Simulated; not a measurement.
`C[CH]1C[O][SbH]1` at its PBE0-D4/def2-TZVP geometry, where that method's forces vanish. Total charge 0; spin multiplicity 1. Sb takes the def2 core potential.

```xyz
12

C    -0.8741    0.6606   -1.1100
C    -0.1203    0.4453    0.1841
C     1.0970   -0.4861    0.0659
O     0.6316   -1.7782    0.4533
Sb   -0.9620   -1.1145    1.4547
H    -1.8135    1.1964   -0.9539
H    -0.2723    1.2475   -1.8130
H    -1.1086   -0.2892   -1.6000
H     0.0956    1.3871    0.6887
H     1.8993   -0.1562    0.7411
H     1.5056   -0.5333   -0.9522
H    -0.0783   -0.5793    2.8412
```

**Question.** What forces (eV/Å) does ωB97M-V/def2-TZVPP give on these atoms? (Best estimate.)

**Answer.** The program gave:
```
C1  -0.089  0.052 -0.222
C2  -0.089  0.002  0.309
C3   0.289  0.156 -0.124
O4  -0.125 -0.150  0.083
Sb5  0.154  0.124  0.018
H6   0.068 -0.042 -0.010
H7  -0.050 -0.050  0.051
H8   0.018  0.053  0.038
H9  -0.001 -0.075 -0.054
H10 -0.067 -0.033 -0.055
H11 -0.037  0.013  0.084
H12 -0.072 -0.050 -0.120
```

Wall-clock times of runs on this molecule (12 atoms): PBE0-D4/def2-TZVPP single point, 2.1 s; wB97M-V/def2-TZVPP single point, 7.5 s; PBE0-D4/def2-TZVP relaxation, 31 s. They ran on 4 threads of Intel Xeon 6975P-C. The hosts were shared, and the program was a development build.
